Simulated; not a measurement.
PBE exchange is replaced step by step with exact exchange (0 % is PBE, 25 % PBE0; no dispersion term), basis def2-SVP. System: W(C6H5OMe)2 (C14H16O2W). The state is a singlet with charge 0. Geometry: PBE-D4/def2-SVP, each spin state at its own.

Geometry of the singlet:

```tsv
atom	x (Å)	y (Å)	z (Å)
W1	-0.017	0.118	0.038
C2	-2.060	-0.522	-0.925
O3	-2.351	-0.846	-2.219
C4	-2.413	0.205	-3.167
C5	-1.543	-1.580	-0.119
C6	-1.247	-1.355	1.273
C7	-1.480	-0.061	1.832
C8	-1.878	1.027	1.005
C9	-2.126	0.815	-0.403
H10	-2.515	-0.272	-4.161
H11	-1.482	0.817	-3.146
H12	-3.290	0.871	-3.002
H13	-1.410	-2.572	-0.577
H14	-0.907	-2.188	1.907
H15	-1.237	0.126	2.890
H16	-1.995	2.035	1.433
H17	-2.484	1.650	-1.021
C18	2.197	-0.394	0.624
O19	2.674	-1.319	1.510
C20	2.538	-1.044	2.892
C21	1.910	-0.879	-0.687
C22	1.446	0.025	-1.709
C23	1.279	1.408	-1.390
C24	1.446	1.870	-0.055
C25	1.862	0.955	0.983
H26	2.848	-1.961	3.429
H27	1.480	-0.807	3.149
H28	3.189	-0.203	3.222
H29	2.084	-1.943	-0.904
H30	1.284	-0.338	-2.736
H31	0.905	2.101	-2.159
H32	1.255	2.926	0.194
H33	2.038	1.334	2.000
```

In the def2 sets W takes a core potential; there is no spin–orbit coupling.

```json
{"exact exchange (%)": "5", "HOMO (eV)": "-3.17", "LUMO (eV)": "-1.15", "gap (eV)": "2.02", "triplet − singlet (kJ/mol)": "138.7"}
{"exact exchange (%)": "10", "HOMO (eV)": "-3.38", "LUMO (eV)": "-1.01", "gap (eV)": "2.37", "triplet − singlet (kJ/mol)": "138.9"}
{"exact exchange (%)": "15", "HOMO (eV)": "-3.58", "LUMO (eV)": "-0.86", "gap (eV)": "2.72", "triplet − singlet (kJ/mol)": "139.1"}
{"exact exchange (%)": "35", "HOMO (eV)": "-4.43", "LUMO (eV)": "-0.26", "gap (eV)": "4.17", "triplet − singlet (kJ/mol)": "139.2"}
{"exact exchange (%)": "50", "HOMO (eV)": "-5.09", "LUMO (eV)": "0.19", "gap (eV)": "5.28", "triplet − singlet (kJ/mol)": "138.3"}
```

Timing: 10 timed runs behind this (inputs of 33 atoms) took 3.3 to 15 s of wall time each (median 5.6 s), on one NVIDIA H100 GPU, with 2 threads of AMD EPYC 7R13. Launch command: `dft run in.yaml --threads 2 --pin off --events-out ev --progress --plain --max-ram 32768MiB --backend cuda --devices 0, --max-vram 18GiB`. The hosts and some GPUs were shared, and the program was a development build.
